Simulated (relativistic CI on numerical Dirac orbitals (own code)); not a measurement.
**Line list: Electric-dipole lines, Ac LXXVI**

Computed by Dirac-Coulomb-Breit CI, separate exchange-only KLI orbitals for each configuration, QED by a radiative potential, unscaled Slater integrals (own radial code, finite nucleus).

CI space (outside the closed core [Ne]): 3s2.3p2, 3s2.3p.3d, 3s.3p3, 3s2.3d2, 3p4, 3s.3p2.3d, 3p2.3d2, 3s.3p.3d2, 3p3.3d, 3s2.3d.4s, 3s2.3d.4p, 3s2.3p.4s, 3s.3p.3d.4s, 3p3.4s, 3s2.3p.4p, 3s.3p.3d.4p, 3p3.4p, 3s2.3p.4d, 3p2.3d.4s, 3s2.3p.4f, 3s.3p2.4s, 3p2.3d.4p, 3s.3p2.4p, 3s.3p2.4d, 3s.3p2.4f, 3s2.4s2, 3s2.3p.5s, 3s2.4s.4p, 3s2.3p.5p, 3s2.3p.5d, 3s2.3p.5f, 3s2.3p.5g, 3s2.4p2, 3s.3p.4s2, 3s.3p.4s.4p, 3s.3p2.5s. Levels of other configurations are missing.

```csv
λ vac (nm),Lower,Upper,A (s⁻¹),E lower (eV),E upper (eV)
0.23281,3s2.3p2 3P_0 [1],3s2.3p.4d 3D°_1 [348],2.29e+14,0.00,5325.48
0.24460,3s2.3p2 1D_2 [3],3s.3p2.4p 3D°_3 [381],1.08e+14,881.69,5950.49
0.27357,3s.3p3 3P°_2 [4],3s.3p2.4d 3D_3 [359],2.41e+14,1101.63,5633.65
0.27381,3s2.3p2 3P_1 [2],3s2.3p.4d 3P°_2 [349],2.06e+14,870.44,5398.47
0.27418,3s2.3p2 1D_2 [3],3s2.3p.4d 3F°_3 [350],2.50e+14,881.69,5403.69
0.27535,3s.3p3 3D°_1 [5],3s.3p2.4d 3D_2 [360],1.73e+14,1133.06,5635.76
0.28477,3s.3p3 3D°_1 [5],3s2.3p.4f 3F_2 [354],1.07e+14,1133.06,5486.83
0.28640,3s2.3p.3d 3F°_2 [6],3s2.3p.4f 3G_3 [353],4.98e+14,1148.16,5477.15
0.28692,3s.3p2.3d 3D_1 [10],3s.3p2.4f 3F°_2 [363],4.60e+14,1385.80,5707.05
0.28734,3s.3p2.3d 3D_2 [11],3s.3p2.4f 3F°_3 [364],5.02e+14,1395.61,5710.50
0.28996,3s2.3p.3d 3D°_1 [7],3s2.3p.4f 3F_2 [354],3.38e+14,1210.93,5486.83
0.29859,3s2.3p.3d 3F°_3 [9],3s2.3p.4f 3G_4 [356],5.11e+14,1367.26,5519.58
0.29864,3s2.3p.3d 3P°_2 [8],3s2.3p.4f 3D_3 [355],4.76e+14,1364.65,5516.25
0.29882,3s.3p2.3d 3D_3 [12],3s.3p2.4f 3F°_4 [367],5.18e+14,1596.54,5745.62
0.29955,3s.3p2.3d 3D_2 [13],3s.3p2.4f 3G°_3 [368],4.99e+14,1614.95,5753.97
1.0022,3s2.3p.3d 3F°_2 [6],3s2.3d2 3F_2 [46],1.13e+13,1148.16,2385.31
1.0212,3s2.3p.3d 3P°_2 [8],3s2.3d2 3P_1 [73],2.12e+13,1364.65,2578.73
1.0239,3s2.3p2 3P_0 [1],3s2.3p.3d 3D°_1 [7],2.55e+13,0.00,1210.93
1.0254,3s2.3p2 3P_1 [2],3s2.3p.3d 3D°_2 [25],7.37e+12,870.44,2079.54
1.0262,3s2.3p.3d 3P°_2 [8],3s2.3d2 3P_2 [72],1.67e+13,1364.65,2572.81
1.0266,3s2.3p2 3P_1 [2],3s2.3p.3d 3P°_1 [23],2.08e+13,870.44,2078.20
1.0272,3s.3p2.3d 3D_2 [11],3s.3p.3d2 3D°_2 [77],2.24e+13,1395.61,2602.65
1.0301,3s2.3p.3d 3F°_3 [9],3s2.3d2 1G_4 [71],1.69e+13,1367.26,2570.82
1.0313,3s.3p3 3D°_1 [5],3s.3p2.3d 3D_1 [44],2.41e+13,1133.06,2335.30
1.0331,3s.3p2.3d 3D_3 [12],3s.3p.3d2 3F°_4 [97],1.74e+13,1596.54,2796.71
1.0349,3s.3p3 3P°_2 [4],3s.3p2.3d 3D_2 [42],1.68e+13,1101.63,2299.71
1.0351,3s2.3p2 1D_2 [3],3s2.3p.3d 3D°_2 [25],2.05e+13,881.69,2079.54
1.0359,3s.3p2.3d 3D_2 [13],3s.3p.3d2 3G°_3 [100],1.38e+13,1614.95,2811.83
1.0372,3s.3p2.3d 3D_2 [13],3s.3p.3d2 3F°_2 [99],1.57e+13,1614.95,2810.34
1.0377,3s2.3p.3d 3P°_2 [8],3s2.3d2 3F_3 [70],7.39e+12,1364.65,2559.48
1.0399,3s2.3p.3d 3F°_3 [9],3s2.3d2 3F_3 [70],1.40e+13,1367.26,2559.48
1.0404,3s.3p2.3d 3D_3 [12],3s.3p.3d2 5D°_3 [95],1.56e+13,1596.54,2788.25
1.0460,3s.3p3 3P°_2 [4],3s.3p2.3d 3D_3 [38],9.96e+12,1101.63,2286.90
1.0462,3s2.3p2 1D_2 [3],3s2.3p.3d 3F°_3 [22],1.12e+13,881.69,2066.83
1.0557,3s2.3p.3d 3D°_1 [7],3s2.3d2 3F_2 [46],2.59e+13,1210.93,2385.31
1.0712,3s2.3p.3d 3F°_4 [28],3s.3p2.3d 3F_4 [142],1.55e+13,2226.51,3383.90
1.0718,3s2.3p.3d 3F°_3 [9],3s.3p2.3d 3D_2 [65],1.10e+13,1367.26,2524.10
1.0729,3s.3p2.3d 3D_2 [11],3s.3p.3d2 5G°_3 [69],1.06e+13,1395.61,2551.22
1.0758,3s2.3p.3d 3D°_2 [25],3s.3p2.3d 3F_2 [131],2.21e+13,2079.54,3232.01
1.0774,3s2.3p.3d 3F°_2 [6],3s.3p2.3d 3D_1 [41],1.36e+13,1148.16,2298.90
1.0782,3s2.3p2 1D_2 [3],3s.3p3 3P°_1 [21],1.34e+13,881.69,2031.57
1.0789,3s2.3p.3d 3F°_2 [6],3s.3p2.3d 3G_3 [40],1.17e+13,1148.16,2297.29
1.0811,3s2.3p.3d 3F°_3 [22],3s.3p2.3d 3F_3 [127],1.72e+13,2066.83,3213.69
1.1001,3s2.3d2 3F_2 [46],3s.3p.3d2 3G°_3 [164],2.76e+13,2385.31,3512.37
1.1048,3s2.3p.3d 3P°_2 [8],3s.3p2.3d 3D_3 [56],7.65e+12,1364.65,2486.89
```

Terms are leading LS components. Brackets give the number of a level in order of energy, since labels repeat. The list gives strong lines, with weight on those to low levels, without lines whose two gauges differ by over a factor of 2.5, among the lowest 400 of 1108 levels, so that lines to higher ones, which can be the strongest, are missing. Levels whose partners in the same complex of configurations lie outside the list can be far off, and so can their lines. Rates are taken at the computed energies, electric ones in the length gauge.

At this charge energies of transitions that change n are usually good to better than 1 %, and those within a shell (Δn = 0) to a few per cent.

LS names give the leading component of a level, which can be under half, so a name can repeat, a term be missing and a line seem to break the LS rules.

Timing: the calculation behind this took 3.6 s (wall time) on one thread (processor not recorded).
